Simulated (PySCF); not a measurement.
C4H10As (SMILES CC(C)(C)[AsH]), doublet, geometry from GFN2-xTB, with bond 10-3 at 1.25 times its length; B3LYP/STO-3G (PySCF).

Here is a job for PySCF.
```python
from pyscf import gto, scf, dft

mol = gto.M(
    atom='''
C    -0.659116    1.094364    1.466045
C    -0.609162   -0.098294    0.515164
C    -0.387921   -1.379234    1.314757
C    -1.925377   -0.195770   -0.250488
As    0.888826    0.147258   -0.814419
H    -1.474908    0.981344    2.181343
H    -0.817252    2.021435    0.913614
H     0.273351    1.181449    2.023715
H    -0.349482   -2.245147    0.652664
H    -1.402218   -1.570149    2.205843
H     0.548639   -1.329483    1.870143
H    -1.907955   -1.042779   -0.937472
H    -2.100280    0.711444   -0.830181
H    -2.763902   -0.329540    0.433571
H     1.949336    0.197330    0.267941
''',
    basis='sto-3g',
    charge=0,
    spin=1,
    verbose=4,
)

mf = dft.UKS(mol)
mf.xc = 'b3lyp'
mf.kernel()
mo_i, mo_e, stable_i, stable_e = mf.stability(internal=True, external=False, return_status=True, nroots=6, tol=1e-6)
print('internally stable:', stable_i, ' externally stable:', stable_e)
if not stable_i:
    umf = mf.copy()
    umf.scf_summary = {}
    umf.kernel(umf.make_rdm1(mo_i, mf.mo_occ))
mf.analyze()
```

Output, abridged:

```
PySCF version 2.14.0

[INPUT] verbose = 4
[INPUT] num. atoms = 15
[INPUT] num. electrons = 67
[INPUT] charge = 0
[INPUT] spin (= nelec alpha-beta = 2S) = 1
[INPUT] symmetry False subgroup None
[INPUT] Mole.unit = angstrom
[INPUT] Symbol           X                Y                Z      unit          X                Y                Z       unit  Magmom
[INPUT]  1 C     -0.659116000000   1.094364000000   1.466045000000 AA   -1.245548724319   2.068048240584   2.770423536288 Bohr   0.0
[INPUT]  2 C     -0.609162000000  -0.098294000000   0.515164000000 AA   -1.151149345492  -0.185748739688   0.973518869235 Bohr   0.0
[INPUT]  3 C     -0.387921000000  -1.379234000000   1.314757000000 AA   -0.733064447967  -2.606374521688   2.484530650355 Bohr   0.0
[INPUT]  4 C     -1.925377000000  -0.195770000000  -0.250488000000 AA   -3.638435216537  -0.369951683406  -0.473353717490 Bohr   0.0
[INPUT]  5 As     0.888826000000   0.147258000000  -0.814419000000 AA    1.679637712393   0.278277289651  -1.539028860642 Bohr   0.0
[INPUT]  6 H     -1.474908000000   0.981344000000   2.181343000000 AA   -2.787172178930   1.854471393985   4.122140853737 Bohr   0.0
[INPUT]  7 H     -0.817252000000   2.021435000000   0.913614000000 AA   -1.544382454753   3.819958528610   1.726480243568 Bohr   0.0
[INPUT]  8 H      0.273351000000   1.181449000000   2.023715000000 AA    0.516558525876   2.232615040141   3.824267104174 Bohr   0.0
[INPUT]  9 H     -0.349482000000  -2.245147000000   0.652664000000 AA   -0.660425265465  -4.242712939389   1.233356211363 Bohr   0.0
[INPUT] 10 H     -1.402218000000  -1.570149000000   2.205843000000 AA   -2.649807986935  -2.967151584760   4.168439143789 Bohr   0.0
[INPUT] 11 H      0.548639000000  -1.329483000000   1.870143000000 AA    1.036777451255  -2.512358757265   3.534058083772 Bohr   0.0
[INPUT] 12 H     -1.907955000000  -1.042779000000  -0.937472000000 AA   -3.605512407995  -1.970566718448  -1.771565329448 Bohr   0.0
[INPUT] 13 H     -2.100280000000   0.711444000000  -0.830181000000 AA   -3.968953984902   1.344434312965  -1.568814723818 Bohr   0.0
[INPUT] 14 H     -2.763902000000  -0.329540000000   0.433571000000 AA   -5.223017815138  -0.622740347089   0.819330445554 Bohr   0.0
[INPUT] 15 H      1.949336000000   0.197330000000   0.267941000000 AA    3.683711164755   0.372899656160   0.506335107542 Bohr   0.0

nuclear repulsion = 349.762053381395
number of shells = 30
number of NR pGTOs = 144
number of NR cGTOs = 48
basis = sto-3g
ecp = {}

******** <class 'pyscf.dft.uks.UKS'> ********
method = UKS
initial guess = minao
damping factor = 0
level_shift factor = 0
DIIS = <class 'pyscf.scf.diis.CDIIS'>
diis_start_cycle = 1
diis_space = 8
diis_damp = 0
SCF conv_tol = 1e-09
SCF conv_tol_grad = None
SCF max_cycles = 50
direct_scf = True
direct_scf_tol = 1e-13
number electrons alpha = 34  beta = 33
XC library pyscf.dft.libxc version 7.1.2
    S. Lehtola, C. Steigemann, M. J. T. Oliveira, and M. A. L. Marques,  SoftwareX 7, 1–5 (2018)
XC functionals = b3lyp
    P. J. Stephens, F. J. Devlin, C. F. Chabalowski, and M. J. Frisch,  J. Phys. Chem. 98, 11623 (1994)
radial grids:
    Treutler-Ahlrichs [JCP 102, 346 (1995); DOI:10.1063/1.469408] (M4) radial grids

becke partition: Becke, JCP 88, 2547 (1988); DOI:10.1063/1.454033
pruning grids: <function nwchem_prune>
grids dens level: 3
symmetrized grids: False
atomic radii adjust function: <function treutler_atomic_radii_adjust>
small_rho_cutoff = 0
Set gradient conv threshold to 3.16228e-05
tot grids = 174976
init E= -2364.45832342761

cycle= 1 E= -2366.92044266278  delta_E= -2.46  |g|= 0.376  |ddm|= 3.23
cycle= 2 E= -2367.02249610583  delta_E= -0.102  |g|= 0.252  |ddm|= 1.31
cycle= 3 E= -2367.0863773133  delta_E= -0.0639  |g|= 0.0574  |ddm|= 0.615
cycle= 4 E= -2367.08813941844  delta_E= -0.00176  |g|= 0.0253  |ddm|= 0.11
cycle= 5 E= -2367.08857709243  delta_E= -0.000438  |g|= 0.00374  |ddm|= 0.0447
cycle= 6 E= -2367.08859207045  delta_E= -1.5e-05  |g|= 0.0012  |ddm|= 0.00982
cycle= 7 E= -2367.08859386826  delta_E= -1.8e-06  |g|= 0.000449  |ddm|= 0.00311
cycle= 8 E= -2367.08859423803  delta_E= -3.7e-07  |g|= 0.000158  |ddm|= 0.00176
cycle= 9 E= -2367.08859427788  delta_E= -3.99e-08  |g|= 5.8e-05  |ddm|= 0.000542
cycle= 10 E= -2367.08859428252  delta_E= -4.63e-09  |g|= 3.01e-05  |ddm|= 0.00016
cycle= 11 E= -2367.08859428375  delta_E= -1.23e-09  |g|= 7.92e-06  |ddm|= 7.95e-05
cycle= 12 E= -2367.0885942839  delta_E= -1.53e-10  |g|= 2e-06  |ddm|= 3.7e-05
Extra cycle  E= -2367.0885942839  delta_E= -2.73e-12  |g|= 1.23e-06  |ddm|= 6.86e-06
converged SCF energy = -2367.0885942839  <S^2> = 0.75185376  2S+1 = 2.0018529
uhf_internal: lowest eigs of H = [0.2567194  0.38087902 0.47994006 0.51115129 0.51480502 0.5243754 ]
<class 'pyscf.dft.uks.UKS'> wavefunction is stable in the internal stability analysis
internally stable: True  externally stable: None
**** SCF Summaries ****
Total Energy =                       -2367.088594283903149
Nuclear Repulsion Energy =             349.762053381395333
One-electron Energy =                -4005.952961024269825
Two-electron Energy =                 1289.102313358971287
Two-electron Coulomb Energy =         1398.425024569365860
DFT Exchange-Correlation Energy =     -109.322711210394672
**** MO energy ****
                             alpha | beta                alpha | beta
MO #1   energy= -420.811562573203  | -420.810035965316  occ= 1 | 1
MO #2   energy= -51.8106253913643  | -51.8093090118756  occ= 1 | 1
MO #3   energy= -47.3102300839585  | -47.3089611552157  occ= 1 | 1
MO #4   energy= -47.3097830264888  | -47.3076058750436  occ= 1 | 1
MO #5   energy= -47.3083763204356  | -47.3063289632924  occ= 1 | 1
MO #6   energy= -10.0064491573781  | -10.0062146227761  occ= 1 | 1
MO #7   energy= -10.0028659171845  | -10.0034087576978  occ= 1 | 1
MO #8   energy= -10.0004737884161  | -10.0002180342559  occ= 1 | 1
MO #9   energy= -9.99703199918858  | -9.9969972965462   occ= 1 | 1
MO #10  energy= -6.21425709420429  | -6.21061440938607  occ= 1 | 1
MO #11  energy= -4.34819689659034  | -4.34634053691276  occ= 1 | 1
MO #12  energy= -4.34728310659779  | -4.34068656331805  occ= 1 | 1
MO #13  energy= -4.34242299603601  | -4.33788008859159  occ= 1 | 1
MO #14  energy= -0.769027736584271 | -0.768248507378352 occ= 1 | 1
MO #15  energy= -0.652109340262735 | -0.651772725909362 occ= 1 | 1
MO #16  energy= -0.642253712969247 | -0.641678799701553 occ= 1 | 1
MO #17  energy= -0.555941685342091 | -0.554021520689939 occ= 1 | 1
MO #18  energy= -0.554411422566199 | -0.549216889856216 occ= 1 | 1
MO #19  energy= -0.546059274746214 | -0.542130774803074 occ= 1 | 1
MO #20  energy= -0.542693861277298 | -0.541062918515314 occ= 1 | 1
MO #21  energy= -0.541852308727811 | -0.537971081843214 occ= 1 | 1
MO #22  energy= -0.534991350379668 | -0.521302105046449 occ= 1 | 1
MO #23  energy= -0.473229132599229 | -0.464605055804219 occ= 1 | 1
MO #24  energy= -0.405866541448316 | -0.405324113626752 occ= 1 | 1
MO #25  energy= -0.401082194687625 | -0.400110420547458 occ= 1 | 1
MO #26  energy= -0.390811226250397 | -0.386244384875167 occ= 1 | 1
MO #27  energy= -0.355521141742112 | -0.354702753811248 occ= 1 | 1
MO #28  energy= -0.333402080404887 | -0.333284812425677 occ= 1 | 1
MO #29  energy= -0.313287649701947 | -0.311304807605624 occ= 1 | 1
MO #30  energy= -0.288705672009587 | -0.288113205160341 occ= 1 | 1
MO #31  energy= -0.287578661989157 | -0.286785872221403 occ= 1 | 1
MO #32  energy= -0.249251418671045 | -0.241676100773462 occ= 1 | 1
MO #33  energy= -0.183183473070694 | -0.169434744520972 occ= 1 | 1
MO #34  energy= -0.127087825390133 | 0.00837445511946899 occ= 1 | 0
MO #35  energy= 0.191722289129241  | 0.202367800533446  occ= 0 | 0
MO #36  energy= 0.270005925233533  | 0.273259639100147  occ= 0 | 0
MO #37  energy= 0.293833051847292  | 0.305833523460248  occ= 0 | 0
MO #38  energy= 0.385629821607128  | 0.38592149509232   occ= 0 | 0
MO #39  energy= 0.389325039727686  | 0.390118392123971  occ= 0 | 0
MO #40  energy= 0.428733869061997  | 0.42929934933645   occ= 0 | 0
MO #41  energy= 0.463566256025618  | 0.46399357151959   occ= 0 | 0
MO #42  energy= 0.467806675249651  | 0.468072781468655  occ= 0 | 0

To work with the spin densities directly, `use mulliken_meta_spin()` only printing them here.

 ** Mulliken spin pop alpha/beta on meta-lowdin orthogonal AOs **
 ** Mulliken Spin Density (per AO)  **
spin_pop of  0 C 1s        0.00000
spin_pop of  0 C 2s        0.00304
spin_pop of  0 C 2px       0.00031
spin_pop of  0 C 2py       0.00277
spin_pop of  0 C 2pz       0.00488
spin_pop of  1 C 1s        0.00000
spin_pop of  1 C 2s       -0.00491
spin_pop of  1 C 2px      -0.01352
spin_pop of  1 C 2py      -0.00278
spin_pop of  1 C 2pz      -0.01072
spin_pop of  2 C 1s        0.00000
spin_pop of  2 C 2s        0.00295
spin_pop of  2 C 2px      -0.00054
spin_pop of  2 C 2py       0.00342
spin_pop of  2 C 2pz       0.00281
spin_pop of  3 C 1s       -0.00000
spin_pop of  3 C 2s        0.00027
spin_pop of  3 C 2px       0.00068
spin_pop of  3 C 2py       0.00081
spin_pop of  3 C 2pz       0.00038
spin_pop of  4 As 1s        0.00000
spin_pop of  4 As 2s        0.00000
spin_pop of  4 As 3s       -0.00001
spin_pop of  4 As 4s        0.01329
spin_pop of  4 As 2px       0.00000
spin_pop of  4 As 2py       0.00000
spin_pop of  4 As 2pz       0.00000
spin_pop of  4 As 3px       0.00003
spin_pop of  4 As 3py       0.00106
spin_pop of  4 As 3pz       0.00001
spin_pop of  4 As 4px       0.04106
spin_pop of  4 As 4py       0.96075
spin_pop of  4 As 4pz       0.01640
spin_pop of  4 As 3dxy     -0.00000
spin_pop of  4 As 3dyz     -0.00001
spin_pop of  4 As 3dz^2    -0.00004
spin_pop of  4 As 3dxz     -0.00046
spin_pop of  4 As 3dx2-y2   -0.00014
spin_pop of  5 H 1s        0.00200
spin_pop of  6 H 1s       -0.00068
spin_pop of  7 H 1s       -0.00043
spin_pop of  8 H 1s       -0.00060
spin_pop of  9 H 1s        0.00501
spin_pop of  10 H 1s       -0.00038
spin_pop of  11 H 1s       -0.00028
spin_pop of  12 H 1s       -0.00028
spin_pop of  13 H 1s       -0.00086
spin_pop of  14 H 1s       -0.02531
 ** Mulliken Spin Density (per atom)  **
spin density of  0 C =      0.01099
spin density of  1 C =     -0.03193
spin density of  2 C =      0.00864
spin density of  3 C =      0.00215
spin density of  4 As =      1.03195
spin density of  5 H =      0.00200
spin density of  6 H =     -0.00068
spin density of  7 H =     -0.00043
spin density of  8 H =     -0.00060
spin density of  9 H =      0.00501
spin density of  10 H =     -0.00038
spin density of  11 H =     -0.00028
spin density of  12 H =     -0.00028
spin density of  13 H =     -0.00086
spin density of  14 H =     -0.02531
 ** Mulliken pop alpha/beta on meta-lowdin orthogonal AOs **
 ** Mulliken pop       alpha | beta **
In total            34.00000 | 33.00000
 ** Mulliken atomic charges   ( Nelec_alpha | Nelec_beta ) **
charge of  0C =     -0.14225  (     3.07662      3.06563 )
charge of  1C =     -0.05330  (     3.01069      3.04262 )
charge of  2C =     -0.10622  (     3.05743      3.04879 )
charge of  3C =     -0.14058  (     3.07136      3.06922 )
charge of  4As =      0.20142  (    16.91527     15.88331 )
charge of  5H =      0.04427  (     0.47887      0.47686 )
charge of  6H =      0.04129  (     0.47902      0.47969 )
charge of  7H =      0.04141  (     0.47908      0.47951 )
charge of  8H =      0.03801  (     0.48070      0.48130 )
charge of  9H =      0.00852  (     0.49824      0.49324 )
charge of  10H =      0.03786  (     0.48088      0.48126 )
charge of  11H =      0.04201  (     0.47886      0.47913 )
charge of  12H =      0.04174  (     0.47899      0.47927 )
charge of  13H =      0.04184  (     0.47865      0.47951 )
charge of  14H =     -0.09602  (     0.53535      0.56067 )
Dipole moment(X, Y, Z, Debye):  0.08837,  0.02603,  0.54984
```
